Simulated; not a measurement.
Reaction (redistribution): `O[SiH2]I` + `[CH3][Al]([F])[NH][SiH3]` → `O[SiH2]N[SiH3]` + `[CH3][Al]([F])[I]`

Computed with an electronic-structure code on PBE0-D4/def2-TZVP structures; ΔE is electronic, products minus reactants. CBS: MP2 limit from def2 TZ/QZ plus the TZ coupled-cluster correction, frozen cores. Functionals use def2-TZVPP. B3LYP here is the variant with VWN-RPA as its local correlation; programs differ in this. Elements past krypton have def2 core potentials. For I outer-core shells are correlated without core-valence functions, which leaves a few kJ/mol of doubt a bond. One conformer a species, not always the lowest.

`O[SiH2]I`:

```xyz
6

O    -0.817    1.060   -0.196
Si   -0.041   -0.304    0.264
I     1.380   -1.172   -1.528
H    -0.292    1.795   -0.517
H     0.860   -0.080    1.419
H    -1.090   -1.299    0.559
```

`[CH3][Al]([F])[NH][SiH3]`:

Z-matrix (Å, degrees):
```
C
Al 1 1.933
H 1 1.092 2 112.2
H 1 1.094 2 110.7 3 120.8
H 1 1.094 2 110.8 3 -120.9
F 2 1.655 1 120.1 3 179.2
N 2 1.777 1 125.2 3 -0.8
Si 7 1.723 2 130.5 1 0.0
H 7 1.013 2 115.1 1 -179.8
H 8 1.490 7 112.3 2 119.9
H 8 1.487 7 107.5 2 0.4
H 8 1.490 7 112.4 2 -119.1
```

`O[SiH2]N[SiH3]`:

```xyz
11

O    -0.423   -1.856    1.239
Si   -0.587   -1.221   -0.270
N     0.436    0.124   -0.590
Si    0.334    1.710    0.090
H     0.439   -2.189    1.493
H    -2.008   -0.814   -0.311
H    -0.258   -2.231   -1.312
H     1.203   -0.053   -1.223
H     1.457    2.005    1.022
H    -0.946    1.775    0.837
H     0.354    2.750   -0.974
```

`[CH3][Al]([F])[I]`:

Cartesian coordinates in Å:
```
C -0.380 -0.172 0.886
Al 0.503 0.219 -0.785
F 2.033 0.828 -0.788
I -0.515 -0.134 -3.000
H -1.387 -0.563 0.731
H 0.195 -0.908 1.456
H -0.448 0.730 1.500
```

Task: Is it downhill or uphill in electronic energy at CCSD(T)/CBS, and by how much? (Estimate.)

Result: the program gave: Downhill: ΔE = -32.9 kJ/mol.

Task: What do these levels give: r2SCAN-D4, B3LYP-D4, PBE, PBE0, B3LYP, HF/def2-TZVPP, MP2/def2-TZVPP, SCS-MP2/def2-TZVPP, HF/def2-QZVPP, MP2/def2-QZVPP, SCS-MP2/def2-QZVPP, HF/CBS(def2)? (Estimate.)

Result: Computed: r2SCAN-D4 -29.6, B3LYP-D4 -29.8, PBE -26.7, PBE0 -30.8, B3LYP -29.7, HF/def2-TZVPP -41.6, MP2/def2-TZVPP -33.7, SCS-MP2/def2-TZVPP -33.8, HF/def2-QZVPP -41.4, MP2/def2-QZVPP -33.2, SCS-MP2/def2-QZVPP -33.4, HF/CBS(def2) -41.4 kJ/mol.

Largest T1 diagnostic among the species: 0.011.

From PBE to PBE0 (25 % exact exchange), in def2-TZVPP and without D4, ΔE moves by −4.1 kJ/mol. In def2-TZVPP, CCSD(T) changes the Hartree–Fock value by +7.9 kJ/mol (the triples alone add +1.0 kJ/mol) and MP2 changes it by +7.9 kJ/mol.

Wall times of runs on species here (6 to 12 atoms): PBE0-D4/def2-TZVPP single point (4 runs), 2 to 14 s each on 2 to 4 threads; B3LYP-D4/def2-TZVPP single point (4 runs), 2.8 to 15 s each on 2 to 4 threads; r2SCAN-D4/def2-TZVPP single point (4 runs), 3.3 to 20 s each on 2 to 4 threads; PBE0-D4/def2-TZVP relaxation (4 runs), 15 s to 1.9 min each on 2 to 4 threads; CCSD(T)/def2-TZVPP single point (4 runs), 34 s to 2.4 min each on 2 to 4 threads; PBE0-D4/def2-TZVP vibrational analysis (2 runs), 69 s to 1.7 min each on 2 threads. They ran on AMD EPYC or Arm Neoverse V2 (where recorded). Some hosts were shared with other jobs. The program was a development build.
